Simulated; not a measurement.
CH8O2Si2, SMILES `C[SiH](O)[SiH2]O` at its PBE0-D4/def2-TZVP geometry, where that method's forces vanish. The species carries charge 0 and has multiplicity 1.

```xyz
13

C     0.4818   -1.8962    0.0779
Si   -0.4542   -0.3985    0.6590
O    -2.0672   -0.7561    0.5038
Si    0.0724    1.5042   -0.6178
O     1.6667    1.8524   -0.3228
H     1.5579   -1.7158    0.1411
H     0.2401   -2.7652    0.6943
H     0.2338   -2.1293   -0.9600
H    -0.1240   -0.1103    2.0886
H    -2.6951   -0.1175    0.8433
H    -0.8036    2.6619   -0.2521
H    -0.1572    1.2672   -2.0762
H     2.0487    2.6032   -0.7792
```

(1) What forces (eV/Å) does ωB97M-V/def2-TZVPP give on these atoms? (An estimate is asked.)

## Answers

(1) The program gave:
```
C1   0.005 -0.027 -0.005
Si2  0.193  0.106  0.089
O3  -0.101  0.024  0.010
Si4 -0.259 -0.034 -0.071
O5   0.093  0.062 -0.015
H6  -0.067 -0.015 -0.007
H7   0.021  0.063 -0.049
H8   0.019  0.014  0.070
H9  -0.034 -0.029 -0.150
H10 -0.003 -0.034 -0.017
H11  0.094 -0.124 -0.038
H12  0.027  0.027  0.155
H13  0.012 -0.032  0.028
```

Wall-clock times of runs on this molecule (13 atoms): PBE0-D4/def2-TZVPP single point, 2.4 s; wB97M-V/def2-TZVPP single point, 2.9 s; PBE0-D4/def2-TZVP relaxation, 13 s. They ran on one NVIDIA H100 GPU, with 2 threads of AMD EPYC 7R13. The hosts and some GPUs were shared with other jobs. The program was a development build.
